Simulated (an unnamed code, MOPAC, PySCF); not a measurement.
Noncovalent pair: GeH4 (SMILES [GeH4]) (first 5 atoms) with H4OSi (SMILES O[SiH3]); geometry from B3LYP-D3(BJ)/def2-TZVP, rigid monomers moved along the line of their centres of mass till Ge1···O6 is 2.93 Å.
(charge 0, multiplicity 1):
```xyz
11

Ge     0.39343    -0.39215     0.44314
H     -0.90285    -1.19268     0.62537
H      1.37108    -0.70008     1.58413
H      0.08432     1.11010     0.40105
H      1.04381    -0.80140    -0.89261
O     -0.85355     0.38016     2.98432
Si    -0.08015     0.26444     4.44260
H     -1.75548     0.70817     2.96319
H      0.03049     1.58800     5.10352
H      1.26289    -0.26467     4.14035
H     -0.79447    -0.65387     5.36309
```

Monomers are frozen at their geometry in the pair; levels with a basis set take the counterpoise correction. Rows marked so take none.

Frozen-core correlation. Filled d and f shells under p-block atoms count as core. CBS: X⁻³ extrapolation of the correlation energy, Hartree–Fock from the larger set. Rows in 3-21G, 6-31G*, LANL2DZ carry no dispersion term and start afresh at each structure (6-31G* with six Cartesian d functions); the Pople sets are all-electron and without relativity. LANL2DZ brings its own core potentials from Na on. The state reached by AM1, PM3, PM6 isn't checked.

Codes used: unnamed code (Gaussian orbitals); MOPAC for AM1, PM3, PM6 (differences of heats of formation); PySCF for 3-21G rows, 6-31G* rows, LANL2DZ rows, the dispersion terms. Values without a source in brackets are computed.

Other levels give for the interaction energy: PBE/def2-TZVPPD 0.69; B3LYP/def2-TZVPPD 1.60; B3LYP-D3(BJ)/def2-TZVPPD -1.00; wB97M-V/def2-TZVPPD -1.03; MP2/CBS(def2-SVPD, def2-TZVPPD) + ΔCCSD(T)/def2-SVPD -0.65 kcal/mol.

Common cheap choices:

| level | interaction energy (kcal/mol) | less -0.65 (MP2/CBS(def2-SVPD, def2-TZVPPD) + ΔCCSD(T)/def2-SVPD) |
|---|---|---|
| AM1 | 0.27 | 0.92 |
| PM3 | 2.31 | 2.96 |
| PM6 | 80.23 | 80.88 |
| HF/3-21G (no counterpoise) | -4.07 | -3.42 |
| HF/6-31G* | 2.03 | 2.68 |
| BP86/6-31G* (no counterpoise) | 0.67 | 1.32 |
| B3LYP/6-31G* | 1.81 | 2.46 |
| B3LYP/LANL2DZ (no counterpoise) | -0.56 | 0.09 |

The unnamed code is a program for electronic structure.
